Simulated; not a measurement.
Shift of the 1s eigenvalue on ionisation to the NIST ground configuration of the next ion, ion minus parent (eV) across the periodic table, ions of charge +3 in their NIST ground configurations, period by period with the f blocks last; some elements are not shown. Method: scalar-relativistic Kohn-Sham, PBE, spin-polarised, spherical densities, finite nucleus; open shells are filled with parallel spins first (spin-orbit coupling, left out, can overturn this in heavy ions); Fermi nuclear charge, rms radius of each element as measured or else 0.836 A^(1/3) + 0.57 fm; computed with a radial shooting solver on a logarithmic mesh with Libxc functionals.

B -77.30  C -25.55  N -29.49  O -33.29  F -35.83  Ne -38.15
Mg -42.32  Al -44.50  Si -17.43  P -18.79  S -18.83  Cl -20.04  Ar -21.23
K -22.13  Ca -23.34  Sc -24.52  Ti -20.62  V -21.23  Cr -21.85  Mn -22.47  Fe -23.09  Co -22.97  Ni -23.62  Cu -24.25  Zn -24.87  Ga -25.49  Ge -15.62  As -16.43  Se -15.57  Br -16.30  Kr -17.02
Rb -17.48  Sr -18.21  Zr -15.12  Nb -15.65  Mo -16.19  Tc -16.73  Ru -17.27  Rh -17.46  Pd -18.01  Ag -18.55  Cd -19.10  In -19.64  Sn -13.25  Sb -13.78  Te -12.85  I -13.34  Xe -13.83
Cs -14.13  Ba -14.63  Lu -21.88  Hf -13.92  Ta -14.31  W -14.70  Re -15.10  Os -15.49  Ir -15.60  Pt -16.00  Au -16.41  Hg -16.81  Tl -17.21  Pb -12.91  Bi -13.33  Po -11.90  At -12.29  Rn -12.66
Fr -12.88  Ra -13.26  Lr -18.77  Rf -10.53  Db -12.79  Sg -13.09  Bh -13.40  Hs -11.38
La -15.12  Ce -20.19  Pr -20.29  Nd -20.42  Pm -20.59  Sm -20.76  Eu -20.94  Gd -21.13  Tb -20.79  Dy -20.97  Ho -21.15  Er -21.34  Tm -21.52  Yb -21.70
Ac -13.64  Th -15.36  Pa -15.61  U -15.89  Np -16.19  Pu -16.49  Am -16.79  Cm -17.09  Bk -17.06  Cf -17.35  Es -17.64  Fm -17.93  Md -18.21  No -18.49

Timing: 204 timed runs behind this needed 0.04 to 5.2 s of wall time each (median 0.35 s), on one thread (processor not recorded).
